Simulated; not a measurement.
Ra16+, 72 electrons, occupied as [Xe] 4f14 5d4. Calculated with a radial shooting solver on a logarithmic mesh with Libxc functionals: scalar-relativistic Kohn-Sham, exchange-only LDA, spin-polarised, spherical densities, point nucleus; open shells are filled with parallel spins first (spin-orbit coupling, left out, can overturn this in heavy ions).

Radial electron density D(r) = 4 pi r^2 rho(r):

| r (bohr) | D(r) (e/bohr) | spin D(r) |
|---|---|---|
| 0.001277 | 24.44 | -0.000339 |
| 0.001463 | 29.11 | -0.000402 |
| 0.001676 | 34.51 | -0.000473 |
| 0.001921 | 40.67 | -0.000553 |
| 0.0022 | 47.64 | -0.000642 |
| 0.002501 | 54.91 | -0.000733 |
| 0.002865 | 63.35 | -0.000836 |
| 0.003283 | 72.40 | -0.000943 |
| 0.003761 | 81.86 | -0.00105 |
| 0.004309 | 91.42 | -0.00116 |
| 0.004936 | 100.7 | -0.00125 |
| 0.005656 | 109.2 | -0.00134 |
| 0.006428 | 116.0 | -0.00140 |
| 0.007364 | 121.5 | -0.00145 |
| 0.008437 | 124.7 | -0.00147 |
| 0.009666 | 125.3 | -0.00146 |
| 0.01107 | 123.5 | -0.00137 |
| 0.01269 | 119.8 | -0.00114 |
| 0.01454 | 115.3 | -0.000564 |
| 0.01652 | 111.8 | 0.000662 |
| 0.01893 | 110.6 | 0.00345 |
| 0.02169 | 113.6 | 0.00921 |
| 0.02484 | 121.7 | 0.0204 |
| 0.02846 | 134.3 | 0.0410 |
| 0.03261 | 149.1 | 0.0767 |
| 0.03736 | 162.3 | 0.135 |
| 0.04246 | 169.6 | 0.218 |
| 0.04865 | 168.9 | 0.342 |
| 0.05574 | 159.8 | 0.503 |
| 0.06386 | 146.5 | 0.688 |
| 0.07316 | 136.0 | 0.866 |
| 0.08382 | 134.5 | 0.982 |
| 0.09603 | 143.1 | 0.975 |
| 0.1091 | 155.2 | 0.815 |
| 0.125 | 162.2 | 0.501 |
| 0.1433 | 154.9 | 0.150 |
| 0.1641 | 133.9 | -0.0327 |
| 0.188 | 110.1 | 0.151 |
| 0.2154 | 96.85 | 0.740 |
| 0.2468 | 99.13 | 1.50 |
| 0.2805 | 108.5 | 1.95 |
| 0.3214 | 112.7 | 1.78 |
| 0.3682 | 102.6 | 0.976 |
| 0.4218 | 80.79 | 0.127 |
| 0.4833 | 57.66 | 0.0855 |
| 0.5537 | 41.36 | 1.34 |
| 0.6344 | 32.85 | 3.54 |
| 0.721 | 28.14 | 5.52 |
| 0.826 | 22.66 | 6.46 |
| 0.9464 | 15.79 | 5.81 |
| 1.084 | 9.075 | 4.08 |
| 1.242 | 4.192 | 2.24 |
| 1.423 | 1.522 | 0.945 |
| 1.63 | 0.4235 | 0.299 |
| 1.853 | 0.09693 | 0.0755 |
| 2.123 | 0.01463 | 0.0124 |
| 2.432 | 0.001509 | 0.00136 |
| 2.787 | 0.0001004 | 0.0000945 |

D(r) has 4 maxima, at r = 0.00936, 0.0449, 0.126, 0.314 bohr, and minima at 0.0185, 0.0799, 0.224 bohr, inside which lie 1.85, 10.90, 30.09 electrons.

Run time: the calculation behind this needed 0.28 s on one thread (processor not recorded).
